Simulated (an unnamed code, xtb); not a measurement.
**Ranking isomers of C4H7BO**

5 gas-phase structures of C4H7BO, from a drawn sample of its isomers (lower ones may exist). Each was relaxed with GFN2-xTB; where two conformers were screened, the lower at r2SCAN-D4/def2-SVP is listed:

A. `OB1C=CCC1`, a singlet
B. `BC1=COCC1`, a singlet
C. `CC#CBOC`, a singlet
D. `BOCC=C=C`, a singlet
E. `BOCCC#C`, a singlet

Problem. Estimate their order in r2SCAN-D4/def2-SVP energy at these geometries, lowest first.

Solution. Calculated order at r2SCAN-D4/def2-SVP: A (0.0), C (44.0), B (57.3), D (63.7), E (68.1) kcal/mol.

Energies above the lowest of each column, in kcal/mol; the last columns are at PBE0-D3(BJ)/def2-SVP geometries and were run for some of them only (a dash: not run or not comparable):

| structure | GFN2-xTB | HF/STO-3G | r2SCAN-D4/def2-SVP | PBE0-D3(BJ)/def2-SVP | CCSD(T)/def2-SVP + ΔMP2/def2-TZVPP |
| --- | --- | --- | --- | --- | --- |
| A | 0.0 | 0.0 | 0.0 | 0.0 | 0.0 |
| C | 19.8 | 38.0 | 44.0 | 47.3 | 40.6 |
| B | 19.6 | 42.2 | 57.3 | 57.8 | 58.3 |
| D | 28.0 | 72.8 | 63.7 | – | – |
| E | 25.5 | 60.7 | 68.1 | – | – |

Every level run on A puts it lowest or level with the lowest. Flexible structures stand in one conformer each, not always the lowest. C keeps a small imaginary mode. Frequencies (GFN2-xTB) were run for A, B, C alone. ΔMP2 is the change of the MP2 energy from the smaller to the larger basis.

Over these structures GFN2-xTB departs from r2SCAN-D4/def2-SVP by 12.7 kcal/mol on average once a common shift is removed. The r2SCAN-D4/def2-SVP energy: about 2.7 s on a shared host (unnamed code, xtb 6.7.1).

Hardware used for the timed runs behind this: 2 threads of Intel Xeon at 2.7 GHz. The machines were shared with other jobs. The unnamed code was a development build.
